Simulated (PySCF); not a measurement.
- coordinates at the GFN2-xTB level
- GIAO PBE0/pcSseg-1 shieldings
- code: PySCF 2.14
- a single conformation, non-relativistic Hamiltonian, averaged over atoms made equivalent by symmetry, fast rotation or ring inversion, no solvent model

Shifts are taken against calculated references (same method and geometry level): ¹H (σ = 31.72 ppm), ¹³C (σ = 186.93 ppm) against TMS. Acid and N–H amide carbonyl carbons lie up to 10 ppm further downfield in solution (hydrogen bonding). Shifts are as computed. Against solution values, carbons near 30 ppm lie about +3 ppm off and those near 130 ppm about +5 ppm (rms about the fit 2.1 ppm; single classes can miss by 10 ppm). Of 1328 compounds with measured shifts, 309 miss one by over three times the rms of a fit or turn the order of signals round; such compounds aren't used in these exercises. Signals without a measured value on file couldn't be tested in this way; 1H shifts scatter by 0.2 ppm about their fit, and single ones miss by 0.5 ppm. Groups on amide-type nitrogens are kept apart (slow C–N rotation). OH and NH positions are gas-phase values without hydrogen bonding to other molecules.

**Question.** Order these molecules by the shift of their most deshielded carbon-bound hydrogen, lowest δ first.
A. C=C(C)NC=O
B. C=C/N=C\OC
C. C=C(C#N)C(=O)OC
D. C=C(C)C(N)=O

**Answer.** D (5.54 ppm, hydrogen on a β carbon of a C=C–C=O unit), B (7.02 ppm, hydrogen on an alkene CH), C (7.54 ppm, hydrogen on a β carbon of a C=C–C=O unit), A (8.13 ppm, hydrogen on an amide carbonyl carbon).

**Question.** Order these molecules by the shift of their most shielded carbon-bound hydrogen, lowest δ first.
A. C=C(C)C(N)=O
B. C=C/N=C\OC
C. C=C(C)NC=O
D. C=C(CC#N)C(=O)O
E. O=CNC1CC1

**Answer.** E (0.24 ppm, hydrogen on a three-membered-ring carbon), A (2.12 ppm, hydrogen on an allylic methyl carbon), C (2.49 ppm, hydrogen on an allylic methyl carbon), D (3.47 ppm, hydrogen on an allylic sp3 CH2), B (3.87 ppm, hydrogen on a methyl carbon bonded to O).

**Question.** How many ¹³C and ¹H signals does each give (equivalence by symmetry and fast rotation, but not about amide C–N or C=N bonds)? `C=C/N=C\OC`, `C=C(C)C(N)=O`, `C=C(C#N)C(=O)OC`, `C=C(C)NC=O`, `O=CNC1CC1`, `C=C(CC#N)C(=O)O`

**Answer.** C=C/N=C\OC: 4 C, 5 H; C=C(C)C(N)=O: 4 C, 5 H; C=C(C#N)C(=O)OC: 5 C, 3 H; C=C(C)NC=O: 4 C, 5 H; O=CNC1CC1: 3 C, 5 H; C=C(CC#N)C(=O)O: 5 C, 4 H.

Run times: 6 timed runs behind this (PBE0/pcSseg-1 NMR shielding; inputs of 13 atoms) needed 10 to 20 s of wall time each (median 14 s), on one thread of various Arm Neoverse and Intel Xeon processors. The hosts were shared with other jobs.
